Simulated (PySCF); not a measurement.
Precursor series Zn CH3-N(CH3)2. Gas-phase values, no solvent. One relaxed conformer stands for each flexible species; it need not be the lowest.

The HOMO from two functionals at the same geometries (BP86-D3(BJ)/def2-SVP), both in PySCF: PBE-D3(BJ)/def2-TZVP and TPSSh-D3(BJ)/def2-TZVP. 

```csv
species,TPSSh-D3(BJ)/def2-TZVP (eV)
0 of 2 CH3 replaced by N(CH3)2 ([Zn(CH3)2]),-6.51
1 of 2 CH3 replaced by N(CH3)2 ([Zn(CH3)(N(CH3)2)]),-4.88
2 of 2 CH3 replaced by N(CH3)2,-5.05
```

**Question.** What does PBE-D3(BJ)/def2-TZVP give for each?

**Answer.** 
- 0 of 2 CH3 replaced by N(CH3)2 ([Zn(CH3)2]): -6.03
- 1 of 2 CH3 replaced by N(CH3)2 ([Zn(CH3)(N(CH3)2)]): -4.36
- 2 of 2 CH3 replaced by N(CH3)2: -4.52
Over these rows, drawn at random from the members with no instability flagged (it was tested for open shells, ions and some series alone), PBE minus TPSSh-D3(BJ): mean +0.51 eV, from +0.48 eV to +0.53 eV.
